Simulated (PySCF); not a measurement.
# TiH5NO3

TiH5NO3 is a small molecule, neutral, singlet. The structure, one conformer, was relaxed in the gas phase by PBE0-D3(BJ)/def2-SVP. No frequency run checks that it is a minimum.

SMILES: [NH2][Ti]([OH])([OH])[OH]

Coordinates in Å:
```
O1     -1.515   -1.030    0.244
Ti2    -0.007   -0.073    0.294
O3      1.382   -1.167    0.611
O4     -0.026    1.211    1.544
N5      0.190    0.736   -1.380
H6     -1.658   -1.960    0.445
H7      2.095   -1.390    0.008
H8     -0.780    1.597    1.999
H9      0.613    1.647   -1.532
H10    -0.253    0.403   -2.232
```

Shieldings: GIAO PBE0/pcSseg-2. Shifts are against computed references at the same level: H TMS (σ 31.24 ppm). Core levels by delta-SCF with SCAN, pcX-2 on the ionised atom and pcseg-1 elsewhere, spin-free X2C; from the vacuum level, for chosen atoms.

**Question.** Give the NMR and core-level values of the distinct atoms.

**Answer.** 
```json
{"atoms": "O1", "bonded to": "1 Ti + 1 H", "σ (ppm)": "17.8", "δ (ppm)": "-", "core level (eV)": "1s 537.67"}
{"atoms": "Ti2", "bonded to": "1 N + 3 O", "σ (ppm)": "-262.2", "δ (ppm)": "-", "core level (eV)": "-"}
{"atoms": "O3", "bonded to": "1 Ti + 1 H", "σ (ppm)": "32.2", "δ (ppm)": "-", "core level (eV)": "1s 537.36"}
{"atoms": "O4", "bonded to": "1 Ti + 1 H", "σ (ppm)": "24.3", "δ (ppm)": "-", "core level (eV)": "1s 537.41"}
{"atoms": "N5", "bonded to": "1 Ti + 2 H", "σ (ppm)": "77.5", "δ (ppm)": "-", "core level (eV)": "1s 403.91"}
{"atoms": "H6", "bonded to": "1 O", "σ (ppm)": "24.45", "δ (ppm)": "6.80", "core level (eV)": "-"}
{"atoms": "H7", "bonded to": "1 O", "σ (ppm)": "24.53", "δ (ppm)": "6.71", "core level (eV)": "-"}
{"atoms": "H8", "bonded to": "1 O", "σ (ppm)": "24.89", "δ (ppm)": "6.36", "core level (eV)": "-"}
{"atoms": "H9", "bonded to": "1 N", "σ (ppm)": "25.64", "δ (ppm)": "5.61", "core level (eV)": "-"}
{"atoms": "H10", "bonded to": "1 N", "σ (ppm)": "25.63", "δ (ppm)": "5.61", "core level (eV)": "-"}
```

Values are those of this one static structure; atoms that internal rotation interchanges would show their mean in an NMR spectrum.

**Question.** By CAM-B3LYP/def2-SVPD (TDDFT singlets, Tamm-Dancoff triplets, ionisation by delta-SCF), where does absorption start, and what does vertical ionisation take?

**Answer.** The lowest singlet lies at 4.66 eV (f 0.002), the strongest of the first 6 at 5.27 eV (f 0.047), the lowest triplet at 4.39 eV; vertical ionisation takes 9.73 eV.

Timing: 3 timed runs behind this (inputs of 10 atoms) took 12 to 38 s of wall time each, on one thread of AMD EPYC 9R45. Of these: PBE0/pcSseg-2 NMR shielding, 24 s; TDDFT CAM-B3LYP/def2-SVPD, 38 s. The times give a sense of scale, and aren't a controlled comparison. The hosts were shared with other jobs, which can slow a run.
